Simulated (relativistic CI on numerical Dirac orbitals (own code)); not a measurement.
# Line list: Forbidden lines, Hs30+

Computed by Dirac-Coulomb-Breit CI, orbitals from a KLI potential per configuration, model QED, unscaled Slater integrals (own radial code, finite nucleus).

Configuration list (outside the closed core [Kr] 4d10 4f14): 5s²5p⁶5d¹⁰, 5s²5p⁶5d⁹5f, 5s²5p⁶5d⁹6s, 5s²5p⁶5d⁹5g, 5s²5p⁵5d¹⁰5f, 5s²5p⁶5d⁹6p, 5s²5p⁵5d¹⁰5g, 5s5p⁶5d¹⁰5f, 5s²5p⁶5d⁹6d, 5s²5p⁵5d¹⁰6s. Double excitations out of closed p, d and f shells are left out; levels of such configurations are missing from the list, as are those of other unlisted configurations, and high levels can miss mixing partners.

```tsv
λ vac (nm)	Lower	Upper	Type	A (s⁻¹)	E lower (eV)	E upper (eV)
5.3087	5s²5p⁶5d¹⁰ ¹S0 [1]	5s²5p⁶5d⁹6s ³D2 [24]	E2	4.66e+07	0.000	233.551
5.6933	5s²5p⁶5d¹⁰ ¹S0 [1]	5s²5p⁶5d⁹5f ³D°2 [19]	M2	2.09e+04	0.000	217.773
6.0488	5s²5p⁶5d¹⁰ ¹S0 [1]	5s²5p⁶5d⁹6s ¹D2 [15]	E2	3.80e+07	0.000	204.972
6.5261	5s²5p⁶5d¹⁰ ¹S0 [1]	5s²5p⁶5d⁹5f ¹D°2 [9]	M2	8.87e+04	0.000	189.982
37.884	5s²5p⁶5d⁹5f ³P°1 [3]	5s²5p⁶5d⁹5f ¹D°2 [17]	M1	2.88e+04	180.614	213.342
38.348	5s²5p⁶5d⁹5f ¹D°2 [9]	5s²5p⁶5d⁹5f ³F°3 [21]	M1	3.87e+04	189.982	222.313
39.768	5s²5p⁶5d⁹5f ³F°3 [6]	5s²5p⁶5d⁹5f ³G°3 [18]	M1	5.32e+04	186.260	217.437
39.861	5s²5p⁶5d⁹5f ³H°6 [8]	5s²5p⁶5d⁹5f ¹H°5 [20]	M1	1.76e+05	188.954	220.058
40.409	5s²5p⁶5d⁹5f ³G°4 [7]	5s²5p⁶5d⁹5f ³G°3 [18]	M1	1.31e+05	186.754	217.437
41.340	5s²5p⁶5d⁹5f ³F°4 [10]	5s²5p⁶5d⁹5f ³G°4 [22]	M1	6.91e+04	192.830	222.822
42.052	5s²5p⁶5d⁹5f ³F°4 [10]	5s²5p⁶5d⁹5f ³F°3 [21]	M1	7.75e+04	192.830	222.313
42.446	5s²5p⁶5d⁹5f ³D°2 [5]	5s²5p⁶5d⁹5f ¹D°2 [17]	M1	7.80e+04	184.132	213.342
43.420	5s²5p⁶5d⁹5f ³G°5 [11]	5s²5p⁶5d⁹5f ³G°4 [22]	M1	1.15e+05	194.267	222.822
44.100	5s²5p⁶5d⁹5f ³H°5 [4]	5s²5p⁶5d⁹5f ³H°4 [16]	M1	1.54e+05	183.705	211.820
44.613	5s²5p⁶5d⁹5f ¹D°2 [9]	5s²5p⁶5d⁹5f ³D°2 [19]	M1	8.08e+04	189.982	217.773
44.806	5s²5p⁶5d⁹6s ¹D2 [15]	5s²5p⁶5d⁹6s ³D1 [23]	M1	1.95e+05	204.972	232.643
45.729	5s²5p⁶5d⁹5f ³D°3 [12]	5s²5p⁶5d⁹5f ³F°3 [21]	M1	6.80e+04	195.201	222.313
45.781	5s²5p⁶5d⁹5f ³F°3 [6]	5s²5p⁶5d⁹5f ¹D°2 [17]	M1	8.45e+04	186.260	213.342
48.072	5s²5p⁶5d⁹5f ³G°5 [11]	5s²5p⁶5d⁹5f ¹H°5 [20]	M1	3.30e+04	194.267	220.058
49.464	5s²5p⁶5d⁹5f ³G°4 [7]	5s²5p⁶5d⁹5f ³H°4 [16]	M1	2.76e+04	186.754	211.820
```

Terms are leading LS components. Brackets give the number of a level in order of energy, since labels repeat. The list gives strong lines, with weight on those to low levels. Levels whose partners in the same complex of configurations lie outside the list can be far off, and so can their lines. Rates are taken at the computed energies, electric ones in the length gauge.

At this charge energies of transitions that change n are usually good to better than 1 %, and those within a shell (Δn = 0) to a few per cent.

LS names give the leading component of a level, which can be under half, so a name can repeat, a term be missing and a line seem to break the LS rules.

The run behind this took 0.67 s of wall time on one thread of Intel Xeon 6975P-C (Granite Rapids). The host was shared with other jobs, which can slow a run.
